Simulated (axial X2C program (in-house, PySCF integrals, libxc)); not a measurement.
**Ionising RaC**

All values come from calculations with an axial X2C code built on PySCF integrals, spin-free (one-electron X2C) or two-component (2c: spin–orbit coupling with atomic mean-field Coulomb and Gaunt terms, which also bring small scalar terms), in Dyall basis sets with cores contracted in-house; open shells are unrestricted.

Basis sets: C dyall-v3z, Ra dyall-cv3z.

```tsv
Hamiltonian	level	RaC state	Re (Å)	ωe (cm⁻¹)	De (eV)
spin-free	HF	M_S = 1, Λ = 0	2.697	371.9	1.94
spin-free	BHandHLYP	M_S = 1, Λ = 0	2.639	377.7	1.94
spin-free	PBE0	M_S = 1, Λ = 0	2.613	382.2	2.41
2c	HF	Ω = 1	2.691	373.4	1.95
2c	BHandHLYP	Ω = 1	2.632	379.4	1.96
2c	PBE0	Ω = 1	2.606	384.1	2.42
```

Adiabatic ionisation energy (minimum to minimum, no zero-point term) and constants of RaC⁺:

```csv
Hamiltonian,level,RaC⁺ state,IE (eV),Re (Å),ωe (cm⁻¹),De (eV),fragments
spin-free,HF,"M_S = 3/2, Λ = 0",4.60,2.560,457.7,1.67,Ra+ + C
spin-free,BHandHLYP,"M_S = 3/2, Λ = 0",5.02,2.513,460.5,2.04,Ra+ + C
spin-free,PBE0,"M_S = 3/2, Λ = 0",5.03,2.495,461.7,2.56,Ra+ + C
2c,HF,Ω = 3/2,4.61,2.556,459.6,1.68,Ra+ + C
2c,BHandHLYP,Ω = 3/2,5.03,2.508,462.2,2.06,Ra+ + C
2c,PBE0,Ω = 3/2,5.04,2.490,463.4,2.58,Ra+ + C
```

(1) Add the zero-point terms to the ionisation energy at PBE0, 2c, and say whether the electron removed was bonding.

(2) Close the cycle De(RaC⁺) + IE(RaC) = De(RaC) + IE(Ra) to find the atomic ionisation energy at PBE0, 2c.

Each entry is the lowest single determinant of a limited PBE0 search at one distance. De goes to single-determinant-based atoms at the same level (for ions the charge split of lowest energy) and is withheld (n/a) where an atom does not fit its ground term or J level. Main or longest-lived isotopes. One determinant is a doubtful description, or other states lie close, for RaC, RaC⁺; these need not be ground states, and all values refer to the states named. Some open-shell Ω = 0 determinants are out of reach, so the Ω given for RaC need not be the lowest component. With several unpaired electrons the Ω given is that of one determinant, not necessarily of the lowest component. Some light 2c atoms are not at their ground J level, so De misses part of their lowering (0.04 eV or less). The functionals have no current term, which raises determinants with orbital currents.

Results:

(1) IE0 = IE + (ωe⁺ − ωe)/2 = 5.04 + (0.005) = 5.04 eV. Re changes by -0.116 Å, so the bond shortens, as on loss of an antibonding or a polarising non-bonding electron.

(2) IE(Ra) = 2.58 + 5.04 − 2.42 = 5.20 eV, for the determinants used.

Timing: 12 timed runs behind this (inputs of 2 atoms) took 5.7 to 19 s of wall time each (median 12 s), on one thread of Arm Neoverse V1 or Arm Neoverse V2. The hosts were shared with other jobs.
